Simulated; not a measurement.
Reactions of CH₅NSe, SMILES `NC[SeH]`.

Isolated molecules relaxed with PBE0-D4/def2-TZVP; ΔE leaves out vibrations. CBS: MP2 limit from def2 TZ/QZ plus the TZ coupled-cluster correction, frozen cores. This one scheme is used for every species. Functionals use def2-TZVPP. No spin–orbit coupling; open shells (•) take unrestricted orbitals. For Ge, Se outer-core shells are correlated without core-valence functions, which leaves a few kJ/mol of doubt a bond. Scalar relativity is left out up to krypton. Each species was taken in one conformer, which may not be the lowest.

| reaction | CCSD(T)/CBS(def2) (eV) |
| --- | --- |
| `NC[SeH]` + `N=C[SiH3]` → `NC/N=C/[SiH3]` + H₂Se | -0.07 |
| `NC[SeH]` + `C=N` → `C=NC[SeH]` + NH₃ | ? |
| `NC[SeH]` + `N=CO` → `N=COC[SeH]` + NH₃ | 0.19 |
| `NC[SeH]` + `[SiH3]P` → `P[SiH2][SeH]` + CH₃NH₂ | -1.13 |
| `NC[SeH]` + `CCO` → `CC(O)[SeH]` + CH₃NH₂ | ? |
| `NC[SeH]` → `[CH2]N`• + `[SeH]`• | 2.72 |
| `NC[SeH]` + `C[O][GeH]([F])[F]` → `C[O][Ge]([F])([F])[SeH]` + CH₃NH₂ | -1.03 |
| `NC[SeH]` + `COCF` → `COC(F)[SeH]` + CH₃NH₂ | 0.09 |
| `NC[SeH]` + `C=C` → `C=CCN` + H₂Se | ? |
| `NC[SeH]` + `[CH3][Zn][F]` → `[F][Zn][CH2][SeH]` + CH₃NH₂ | 0.10 |

(1) Fill in the missing values. (Estimate.)

Largest T1 diagnostic: 0.016, for `[CH2]N`•.

Results:

(1) Computed: `NC[SeH]` + `C=N` → `C=NC[SeH]` + NH₃: -0.30 eV; `NC[SeH]` + `CCO` → `CC(O)[SeH]` + CH₃NH₂: -0.02 eV; `NC[SeH]` + `C=C` → `C=CCN` + H₂Se: -0.15 eV.

Wall-clock times of runs on species here (2 to 13 atoms): PBE0-D4/def2-TZVPP single point (24 runs), 0.45 to 5.5 s each on 2 to 4 threads, plus one NVIDIA H100 GPU for one of the runs; PBE0-D4/def2-TZVP vibrational analysis (19 runs), 4.5 s to 3.4 min each on 2 to 4 threads. They ran on various AMD EPYC, Arm Neoverse and Intel Xeon processors (where recorded). Some hosts and some GPUs were shared with other jobs. The program was a development build.
